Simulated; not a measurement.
**Molecular dynamics of H2C8F**

Input:

```yaml
crystal:
  lattice:
    - [5.048742, 0.0, 0.0]
    - [2.524371, 4.372339, 0.0]
    - [0.0, 0.0, 17.676426]
  atoms:
    - { symbol: H, position: [0.1666667, 0.1666667, 0.0565725] }
    - { symbol: H, position: [0.6666667, 0.1666667, 0.0565725] }
    - { symbol: H, position: [0.1666667, 0.6666667, 0.0565725] }
    - { symbol: H, position: [0.6666667, 0.6666667, 0.0565725] }
    - { symbol: C, position: [0.1666667, 0.1666667, 0.1188023] }
    - { symbol: C, position: [0.6666667, 0.1666667, 0.1188023] }
    - { symbol: C, position: [0.1666667, 0.6666667, 0.1188023] }
    - { symbol: C, position: [0.6666667, 0.6666667, 0.1188023] }
    - { symbol: C, position: [-0.1666667, 0.3333333, 0.1479533] }
    - { symbol: C, position: [0.3333333, 0.3333333, 0.1479533] }
    - { symbol: C, position: [-0.1666667, 0.8333333, 0.1479533] }
    - { symbol: C, position: [0.3333333, 0.8333333, 0.1479533] }
    - { symbol: C, position: [-0.1666667, 0.3333333, 0.2354062] }
    - { symbol: C, position: [0.3333333, 0.3333333, 0.2354062] }
    - { symbol: C, position: [-0.1666667, 0.8333333, 0.2354062] }
    - { symbol: C, position: [0.3333333, 0.8333333, 0.2354062] }
    - { symbol: C, position: [0.0, 0.0, 0.2645572] }
    - { symbol: C, position: [0.5, 0.0, 0.2645572] }
    - { symbol: C, position: [0.0, 0.5, 0.2645572] }
    - { symbol: C, position: [0.5, 0.5, 0.2645572] }
    - { symbol: F, position: [0.1571717, 0.8868019, 0.4910067] }
    - { symbol: F, position: [-0.1647749, 1.0847749, 0.4938354] }
basis:
  ecutwfc: 420.0
kpoints:
  mp_grid: { grid: [3, 3, 1] }
hamiltonian:
  xc: pbesol
  pseudopotentials: { kind: paw, paw: { folder: soft_1 } }
scf:
  occupations: { method: fermi_dirac, width: 0.05 }
  lower_state_search: "off"
md:
  timestep: 0.5
  n_steps: 240
  ensemble: nve
  initial_velocities: zero
  seed: 174888
  initial_site_velocities:
    - { site: 20, velocity: [0.0, 0.0, -0.050392] }
    - { site: 21, velocity: [0.0, 0.0, -0.050392] }
  constraints: [{ sites: [0, 1, 2, 3, 4, 5, 6, 7, 8, 9, 10, 11] }]
```

Command:

```bash
$ dft run input.yaml --threads 1 --pin off --max-ram 3072MiB --backend cpu --events-out ev --progress --plain --runs-dir out
```

It starts from an unrelaxed structure (largest force component 4.56 eV/Å).

Output, in part (step lines):

```
md step     0: t =     0.00 fs  T =  3868.3 K  F+E_penalty+E_count = -5595.17442900 eV  E_kin = 5.000103 eV  conserved = -5590.17432550 eV  (17 SCF iters)
md step     1: t =     0.50 fs  T =  3880.4 K  F+E_penalty+E_count = -5595.19016231 eV  E_kin = 5.015806 eV  conserved = -5590.17435614 eV  (10 SCF iters)
md step     2: t =     1.00 fs  T =  3915.9 K  F+E_penalty+E_count = -5595.23616680 eV  E_kin = 5.061722 eV  conserved = -5590.17444507 eV  (10 SCF iters)
md step     3: t =     1.50 fs  T =  3973.7 K  F+E_penalty+E_count = -5595.31102382 eV  E_kin = 5.136434 eV  conserved = -5590.17458988 eV  (10 SCF iters)
md step     4: t =     2.00 fs  T =  4052.0 K  F+E_penalty+E_count = -5595.41241505 eV  E_kin = 5.237628 eV  conserved = -5590.17478686 eV  (10 SCF iters)
md step     5: t =     2.50 fs  T =  4148.4 K  F+E_penalty+E_count = -5595.53719083 eV  E_kin = 5.362161 eV  conserved = -5590.17502955 eV  (4 SCF iters)
md step     6: t =     3.00 fs  T =  4259.8 K  F+E_penalty+E_count = -5595.68146893 eV  E_kin = 5.506159 eV  conserved = -5590.17531000 eV  (4 SCF iters)
md step     7: t =     3.50 fs  T =  4382.8 K  F+E_penalty+E_count = -5595.84076705 eV  E_kin = 5.665149 eV  conserved = -5590.17561817 eV  (4 SCF iters)
[... lines left out ...]
md step   240: t =   120.00 fs  T =  5036.6 K  F+E_penalty+E_count = -5596.68595272 eV  E_kin = 6.510321 eV  conserved = -5590.17563153 eV  (11 SCF iters)
```

The steps, from the saved trajectory:

```json
{"time (fs)": "0.0", "T (K)": "3868", "potential energy less start (eV)": "0.000", "conserved less start (meV/atom)": "0.00"}
{"time (fs)": "4.0", "T (K)": "4514", "potential energy less start (eV)": "-0.836", "conserved less start (meV/atom)": "-0.07"}
{"time (fs)": "8.0", "T (K)": "5400", "potential energy less start (eV)": "-1.983", "conserved less start (meV/atom)": "-0.15"}
{"time (fs)": "12.0", "T (K)": "5314", "potential energy less start (eV)": "-1.871", "conserved less start (meV/atom)": "-0.12"}
{"time (fs)": "16.0", "T (K)": "4550", "potential energy less start (eV)": "-0.882", "conserved less start (meV/atom)": "-0.06"}
{"time (fs)": "20.0", "T (K)": "3995", "potential energy less start (eV)": "-0.164", "conserved less start (meV/atom)": "-0.03"}
{"time (fs)": "24.0", "T (K)": "4205", "potential energy less start (eV)": "-0.436", "conserved less start (meV/atom)": "-0.04"}
{"time (fs)": "28.0", "T (K)": "5003", "potential energy less start (eV)": "-1.469", "conserved less start (meV/atom)": "-0.08"}
{"time (fs)": "32.0", "T (K)": "5674", "potential energy less start (eV)": "-2.337", "conserved less start (meV/atom)": "-0.12"}
{"time (fs)": "36.0", "T (K)": "5612", "potential energy less start (eV)": "-2.256", "conserved less start (meV/atom)": "-0.10"}
{"time (fs)": "40.0", "T (K)": "5154", "potential energy less start (eV)": "-1.662", "conserved less start (meV/atom)": "-0.02"}
{"time (fs)": "44.0", "T (K)": "5602", "potential energy less start (eV)": "-2.241", "conserved less start (meV/atom)": "-0.03"}
{"time (fs)": "48.0", "T (K)": "6851", "potential energy less start (eV)": "-3.860", "conserved less start (meV/atom)": "-0.20"}
{"time (fs)": "52.0", "T (K)": "6662", "potential energy less start (eV)": "-3.617", "conserved less start (meV/atom)": "-0.27"}
{"time (fs)": "56.0", "T (K)": "4481", "potential energy less start (eV)": "-0.794", "conserved less start (meV/atom)": "-0.07"}
{"time (fs)": "60.0", "T (K)": "3052", "potential energy less start (eV)": "1.055", "conserved less start (meV/atom)": "-0.03"}
{"time (fs)": "64.0", "T (K)": "3028", "potential energy less start (eV)": "1.082", "conserved less start (meV/atom)": "-0.23"}
{"time (fs)": "68.0", "T (K)": "2592", "potential energy less start (eV)": "1.650", "conserved less start (meV/atom)": "-0.01"}
{"time (fs)": "72.0", "T (K)": "3677", "potential energy less start (eV)": "0.241", "conserved less start (meV/atom)": "-0.23"}
{"time (fs)": "76.0", "T (K)": "4387", "potential energy less start (eV)": "-0.673", "conserved less start (meV/atom)": "-0.13"}
{"time (fs)": "80.0", "T (K)": "4983", "potential energy less start (eV)": "-1.444", "conserved less start (meV/atom)": "-0.14"}
{"time (fs)": "84.0", "T (K)": "5657", "potential energy less start (eV)": "-2.314", "conserved less start (meV/atom)": "-0.11"}
{"time (fs)": "88.0", "T (K)": "6721", "potential energy less start (eV)": "-3.690", "conserved less start (meV/atom)": "-0.13"}
{"time (fs)": "92.0", "T (K)": "7706", "potential energy less start (eV)": "-4.964", "conserved less start (meV/atom)": "-0.18"}
{"time (fs)": "96.0", "T (K)": "7603", "potential energy less start (eV)": "-4.832", "conserved less start (meV/atom)": "-0.16"}
{"time (fs)": "100.0", "T (K)": "6626", "potential energy less start (eV)": "-3.567", "conserved less start (meV/atom)": "-0.09"}
{"time (fs)": "104.0", "T (K)": "5776", "potential energy less start (eV)": "-2.467", "conserved less start (meV/atom)": "-0.05"}
{"time (fs)": "108.0", "T (K)": "5661", "potential energy less start (eV)": "-2.319", "conserved less start (meV/atom)": "-0.07"}
{"time (fs)": "112.0", "T (K)": "5906", "potential energy less start (eV)": "-2.637", "conserved less start (meV/atom)": "-0.13"}
{"time (fs)": "116.0", "T (K)": "5657", "potential energy less start (eV)": "-2.315", "conserved less start (meV/atom)": "-0.12"}
{"time (fs)": "120.0", "T (K)": "5037", "potential energy less start (eV)": "-1.512", "conserved less start (meV/atom)": "-0.06"}
```

The run went to its last step. The conserved energy stayed within 0.29 meV per atom of its start (net change -0.059 meV per atom), so the integration is sound. A run of 0.12 ps of so small a system gives no equilibrium averages. Limits of this set-up: coarse k mesh, thin slab, slab without dipole correction, no dispersion correction for a molecule that may bind weakly, PAW files made for another functional.

Mean squared displacements from the first frame to the last: H 0.00 Å², C 0.30 Å², F 5.83 Å².

Last frame:

```xyz
22
Lattice="5.0487 0.0000 0.0000 2.5244 4.3723 0.0000 0.0000 0.0000 17.6764" Properties=species:S:1:pos:R:3
H 1.262 0.729 1.000
H 3.787 0.729 1.000
H 2.524 2.915 1.000
H 5.049 2.915 1.000
C 1.262 0.729 2.100
C 3.787 0.729 2.100
C 2.524 2.915 2.100
C 5.049 2.915 2.100
C 0.000 1.457 2.615
C 2.524 1.457 2.615
C 1.262 3.644 2.615
C 3.787 3.644 2.615
C 0.142 1.322 5.214
C 2.532 1.089 5.105
C 1.340 3.400 4.724
C 3.803 3.313 4.971
C -0.096 -0.123 5.351
C 2.636 -0.354 5.014
C 1.399 1.875 5.048
C 3.855 1.905 5.366
F 2.061 4.477 6.889
F 0.724 6.331 6.934
```

The run took 28 min on 1 thread of Arm Neoverse V1 (shared host), peak memory 0.7 GiB.
